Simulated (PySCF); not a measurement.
CH7AlO3Si, SMILES C[SiH2][O][Al]([OH])[OH].

Coordinates come from a PBE-D3(BJ)/def2-SVP optimisation. The structure was generated by enumeration; whether it is a known compound was not checked. The values are those of a single conformer.

All values below come from PySCF with PBE-D3(BJ)/def2-SVP.

Frequencies are harmonic and unscaled.

A small imaginary wavenumber (i) marks a very flat motion, where grid noise or a shallow saddle decides the sign.

| mode | ν (cm⁻¹) | IR (km/mol) | moving atoms (share of kinetic energy) |
|---|---|---|---|
| 1 | 3i | 0.1 | H 30 %, O 29 %, C 25 %, Si 17 % |
| 2 | 39 | 0.9 | O 59 %, C 18 %, H 15 % |
| 3 | 54 | 0.6 | O 72 %, H 21 % |
| 4 | 166 | 0.0 | H 91 % |
| 5 | 179 | 8.1 | O 34 %, C 25 %, H 23 %, Si 15 % |
| 6 | 209 | 24.4 | O 54 %, H 19 %, Si 14 %, Al 13 % |
| 7 | 264 | 16.1 | O 61 %, Al 16 %, H 15 % |
| 8 | 275 | 16.5 | Al 61 %, O 26 %, H 13 % |
| 9 | 309 | 241.5 | H 82 %, O 14 % |
| 10 | 340 | 11.4 | H 89 %, O 11 % |
| 11 | 482 | 12.7 | H 93 % |
| 12 | 500 | 41.6 | O 39 %, Si 27 %, H 17 %, Al 14 % |
| 13 | 609 | 113.5 | H 80 %, O 17 % |
| 14 | 625 | 190.9 | H 67 %, O 30 % |
| 15 | 673 | 0.1 | H 39 %, C 38 %, Si 15 % |
| 16 | 717 | 42.5 | H 84 %, Si 8 % |
| 17 | 739 | 53.0 | H 57 %, C 23 %, Si 18 % |
| 18 | 806 | 69.0 | O 48 %, Al 29 %, H 18 % |
| 19 | 851 | 42.7 | H 76 %, C 18 % |
| 20 | 914 | 183.3 | H 85 %, Si 11 % |
| 21 | 927 | 96.5 | Al 46 %, O 40 %, H 13 % |
| 22 | 947 | 201.3 | H 80 %, Si 11 % |
| 23 | 1084 | 557.9 | O 74 %, Al 15 %, Si 9 % |
| 24 | 1216 | 34.9 | H 77 %, C 22 % |
| 25 | 1379 | 3.3 | H 96 % |
| 26 | 1385 | 2.2 | H 96 % |
| 27 | 2140 | 173.3 | H 96 % |
| 28 | 2142 | 123.4 | H 98 % |
| 29 | 2974 | 2.2 | H 97 % |
| 30 | 3074 | 4.7 | H 91 %, C 9 % |
| 31 | 3079 | 4.0 | H 91 %, C 9 % |
| 32 | 3812 | 85.1 | H 94 % |
| 33 | 3814 | 58.7 | H 94 % |
